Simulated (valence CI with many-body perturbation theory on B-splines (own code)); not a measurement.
Ra⁷³⁺: electric-dipole lines

Computed by configuration interaction combined with many-body perturbation theory (CI+MBPT): five valence electrons over a frozen Dirac-Fock core [Ne], a basis of 11 s, 11 p, 10 d, 8 f, 5 g, 2 h functions for each j, with the one-electron correlation potential Σ1 (screened to all orders), the two-electron term Σ2, the three-electron term Σ3, Breit, model QED; selected single and double excitations, second order for the rest, scaled by the run's own slope (own B-spline code, finite nucleus).

The last digits are not significant, and no measured levels were compared; by estimate large intervals hold to a few tenths of a per cent, small ones and those within an open d or f shell to about a per cent. Among the levels kept, up to 3300 cm⁻¹ of a level comes from second order outside the variational space, and about a tenth of that is noise between levels of different J, which matters for small intervals.

Lines 1 to 50 of 581 in falling wavelength, among levels below 2543.9 eV, chosen from the strongest by gf and those to the six lowest levels. Wavelengths and rates use the calculated energies. Electric multipoles are in the length gauge, E1 and E2 with the static RPA response of the core. Weak lines are less certain than strong ones. Lines between different terms over intervals too small for the method are left out, as are lines whose strength nearly cancels. The highest levels of a list are the least certain.

Levels are named by their leading jj configuration (3d3/2^4 stands for four electrons in 3d with j = 3/2), which in mixed levels can hold well under half, so a name can repeat and another be missing. Letters in brackets count levels of one name in rising energy.

| λ vac (nm) | Upper | Lower | A (s⁻¹) | log gf | Branch % |
| --- | --- | --- | --- | --- | --- |
| 7.193 | (3s 3p1/2 3p3/2 3d3/2^2) J=9/2 | (3s^2 3p3/2 3d3/2^2) J=7/2 | 1.05e+10 | -1.09 | 0.4 |
| 6.452 | (3s 3p1/2^2 3d3/2 3d5/2) J=9/2 | (3s^2 3p1/2 3d3/2 3d5/2) J=7/2 [b] | 2.02e+10 | -0.90 | 2.6 |
| 6.419 | (3s 3p1/2^2 3p3/2 3d3/2) J=7/2 | (3s^2 3p1/2 3p3/2 3d3/2) J=5/2 [b] | 1.40e+10 | -1.16 | 14.0 |
| 6.129 | (3s 3p1/2 3p3/2^2 3d3/2) J=9/2 | (3s^2 3p3/2^2 3d3/2) J=7/2 | 2.02e+10 | -0.94 | 0.6 |
| 5.950 | (3p1/2^2 3p3/2^2 3d3/2) J=7/2 | (3s 3p1/2 3p3/2^2 3d3/2) J=5/2 [e] | 1.64e+10 | -1.16 | 0.2 |
| 5.883 | (3s 3p1/2 3p3/2 3d3/2^2) J=7/2 [b] | (3s^2 3p3/2 3d3/2^2) J=7/2 | 2.28e+10 | -1.02 | 0.2 |
| 5.726 | (3s 3p1/2^2 3p3/2 3d5/2) J=9/2 | (3s^2 3p1/2 3p3/2 3d5/2) J=9/2 | 1.91e+10 | -1.03 | 29.9 |
| 5.664 | (3s 3p1/2^2 3p3/2^2) J=5/2 | (3s^2 3p1/2 3p3/2^2) J=5/2 | 1.70e+10 | -1.31 | 1.2 |
| 5.639 | (3s 3p1/2^2 3p3/2 3d5/2) J=7/2 [a] | (3s^2 3p1/2 3p3/2 3d5/2) J=5/2 [b] | 1.88e+10 | -1.14 | 2.0 |
| 5.573 | (3s 3p1/2 3p3/2^2 3d5/2) J=11/2 | (3s^2 3p3/2^2 3d5/2) J=9/2 | 3.46e+10 | -0.71 | 1.9 |
| 5.484 | (3s 3p1/2 3p3/2^2 3d5/2) J=9/2 [b] | (3s^2 3p3/2^2 3d5/2) J=7/2 | 3.39e+10 | -0.82 | 1.5 |
| 5.462 | (3s 3p1/2^2 3d5/2^2) J=9/2 | (3s^2 3p1/2 3d5/2^2) J=9/2 | 2.97e+10 | -0.88 | 2.4 |
| 5.449 | (3s 3p1/2 3p3/2^2 3d5/2) J=7/2 [e] | (3s^2 3p3/2^2 3d5/2) J=5/2 [b] | 3.68e+10 | -0.88 | 0.5 |
| 5.377 | (3s 3p1/2^2 3d5/2^2) J=9/2 | (3s^2 3p1/2 3d5/2^2) J=7/2 | 5.79e+10 | -0.60 | 4.6 |
| 5.373 | (3s 3p1/2 3p3/2^3) J=5/2 | (3s^2 3p3/2^3) J=3/2 | 2.98e+10 | -1.11 | 0.6 |
| 5.344 | (3s 3p1/2^2 3p3/2 3d3/2) J=7/2 | (3s^2 3p1/2 3p3/2 3d3/2) J=7/2 | 2.68e+10 | -1.04 | 26.7 |
| 5.343 | (3s 3p1/2^2 3p3/2 3d5/2) J=9/2 | (3s^2 3p1/2 3p3/2 3d5/2) J=7/2 [a] | 4.35e+10 | -0.73 | 68.0 |
| 5.327 | (3s 3p1/2^2 3p3/2 3d5/2) J=5/2 [a] | (3s^2 3p1/2 3p3/2 3d5/2) J=5/2 [a] | 2.77e+10 | -1.15 | 1.9 |
| 5.326 | (3s 3p1/2^2 3p3/2 3d3/2) J=5/2 [a] | (3s^2 3p1/2 3p3/2 3d3/2) J=5/2 [a] | 2.62e+10 | -1.17 | 29.2 |
| 5.324 | (3s 3p1/2^2 3p3/2^2) J=5/2 | (3s^2 3p1/2 3p3/2^2) J=3/2 | 2.80e+10 | -1.15 | 1.9 |
| 5.319 | (3s 3p1/2^2 3d5/2^2) J=5/2 | (3s^2 3p1/2 3d5/2^2) J=5/2 | 4.03e+10 | -0.99 | 2.8 |
| 5.311 | (3s 3p1/2^2 3d3/2^2) J=5/2 | (3s^2 3p1/2 3d3/2^2) J=5/2 | 2.93e+10 | -1.13 | 22.2 |
| 5.295 | (3p1/2^2 3p3/2^2 3d3/2) J=7/2 | (3s 3p1/2 3p3/2^2 3d3/2) J=7/2 [c] | 2.67e+10 | -1.05 | 0.4 |
| 5.286 | (3s 3p1/2^2 3d3/2 3d5/2) J=5/2 [a] | (3s^2 3p1/2 3d3/2 3d5/2) J=5/2 [a] | 2.12e+10 | -1.27 | 2.9 |
| 5.274 | (3s 3p1/2^2 3d5/2^2) J=5/2 | (3s^2 3p1/2 3d5/2^2) J=3/2 | 4.90e+10 | -0.91 | 3.4 |
| 5.265 | (3s 3p1/2^2 3d3/2 3d5/2) J=7/2 [a] | (3s^2 3p1/2 3d3/2 3d5/2) J=7/2 [a] | 3.67e+10 | -0.91 | 5.4 |
| 5.232 | (3s 3p1/2^2 3p3/2 3d5/2) J=5/2 [a] | (3s^2 3p1/2 3p3/2 3d5/2) J=3/2 [a] | 3.95e+10 | -1.01 | 2.7 |
| 5.209 | (3s 3p1/2^2 3p3/2^2) J=1/2 | (3s^2 3p1/2 3p3/2^2) J=1/2 | 5.53e+10 | -1.35 | 2.1 |
| 5.197 | (3s 3p1/2 3p3/2^2 3d3/2) J=5/2 [c] | (3s^2 3p3/2^2 3d3/2) J=5/2 | 2.23e+10 | -1.27 | 0.2 |
| 5.187 | (3s 3p1/2^2 3p3/2 3d5/2) J=7/2 [b] | (3s^2 3p1/2 3p3/2 3d5/2) J=5/2 [b] | 1.64e+10 | -1.28 | 0.4 |
| 5.175 | (3s 3p1/2^2 3d5/2^2) J=1/2 | (3s^2 3p1/2 3d5/2^2) J=1/2 | 9.19e+10 | -1.13 | 5.5 |
| 5.164 | (3s 3p1/2^2 3d3/2 3d5/2) J=5/2 [a] | (3s^2 3p1/2 3d3/2 3d5/2) J=7/2 [a] | 2.55e+10 | -1.21 | 3.5 |
| 5.155 | (3s 3p1/2^2 3p3/2 3d5/2) J=3/2 [b] | (3s^2 3p1/2 3p3/2 3d5/2) J=1/2 | 3.52e+10 | -1.25 | 0.9 |
| 5.151 | (3p1/2^2 3p3/2^2 3d3/2) J=5/2 | (3s 3p1/2 3p3/2^2 3d3/2) J=5/2 [c] | 2.33e+10 | -1.25 | 0.2 |
| 5.143 | (3s 3p1/2^2 3d3/2 3d5/2) J=9/2 | (3s^2 3p1/2 3d3/2 3d5/2) J=9/2 | 3.67e+10 | -0.84 | 4.6 |
| 5.106 | (3s 3p1/2 3p3/2^2 3d3/2) J=7/2 [c] | (3s^2 3p3/2^2 3d3/2) J=7/2 | 3.89e+10 | -0.92 | 0.2 |
| 5.099 | (3s 3p1/2 3p3/2^2 3d5/2) J=7/2 [d] | (3s^2 3p3/2^2 3d5/2) J=5/2 [a] | 3.32e+10 | -0.99 | 0.2 |
| 5.071 | (3s 3p1/2^2 3p3/2 3d5/2) J=3/2 [b] | (3s^2 3p1/2 3p3/2 3d5/2) J=3/2 [b] | 4.55e+10 | -1.15 | 1.2 |
| 5.062 | (3s 3p1/2^2 3d3/2 3d5/2) J=7/2 [a] | (3s 3p1/2^2 3p3/2 3d5/2) J=5/2 [b] | 2.34e+10 | -1.14 | 3.5 |
| 5.037 | (3s 3p1/2^2 3p3/2 3d5/2) J=3/2 [a] | (3s^2 3p1/2 3p3/2 3d5/2) J=5/2 [a] | 4.89e+10 | -1.13 | 3.4 |
| 4.996 | (3s 3p1/2^2 3d5/2^2) J=3/2 | (3s^2 3p1/2 3d5/2^2) J=5/2 | 7.33e+10 | -0.96 | 5.0 |
| 4.948 | (3s 3p1/2 3p3/2^2 3d5/2) J=5/2 [e] | (3s^2 3p3/2^2 3d5/2) J=5/2 [a] | 2.47e+10 | -1.27 | 0.4 |
| 4.932 | (3s 3p1/2^2 3p3/2^2) J=3/2 | (3s^2 3p1/2 3p3/2^2) J=5/2 | 4.45e+10 | -1.19 | 1.6 |
| 4.930 | (3s 3p1/2^2 3d3/2 3d5/2) J=7/2 [b] | (3s^2 3p1/2 3d3/2 3d5/2) J=9/2 | 6.65e+10 | -0.71 | 8.5 |
| 4.925 | (3s 3p1/2^2 3p3/2 3d5/2) J=5/2 [b] | (3s^2 3p1/2 3p3/2 3d5/2) J=7/2 [b] | 5.06e+10 | -0.96 | 2.0 |
| 4.918 | (3s 3p1/2 3p3/2^2 3d5/2) J=5/2 [f] | (3s^2 3p3/2^2 3d5/2) J=5/2 [b] | 3.57e+10 | -1.11 | 0.3 |
| 4.917 | (3s 3p1/2^2 3d5/2^2) J=7/2 | (3s^2 3p1/2 3d5/2^2) J=9/2 | 7.07e+10 | -0.69 | 5.4 |
| 4.916 | (3s 3p1/2 3p3/2^2 3d5/2) J=3/2 [e] | (3s^2 3p3/2^2 3d5/2) J=5/2 [b] | 4.55e+10 | -1.18 | 0.5 |
| 4.898 | (3s 3p1/2^2 3d3/2^2) J=3/2 | (3s 3p1/2^2 3p3/2 3d3/2) J=5/2 [b] | 6.33e+10 | -1.04 | 50.7 |
| 4.898 | (3s 3p1/2 3p3/2^2 3d5/2) J=7/2 [b] | (3s^2 3p3/2^2 3d5/2) J=7/2 | 3.04e+10 | -1.06 | 0.8 |

Timing: the calculation behind this took 2.3 min of wall time on one thread of Intel Xeon Platinum 8559C (Emerald Rapids). The host was shared with other jobs.
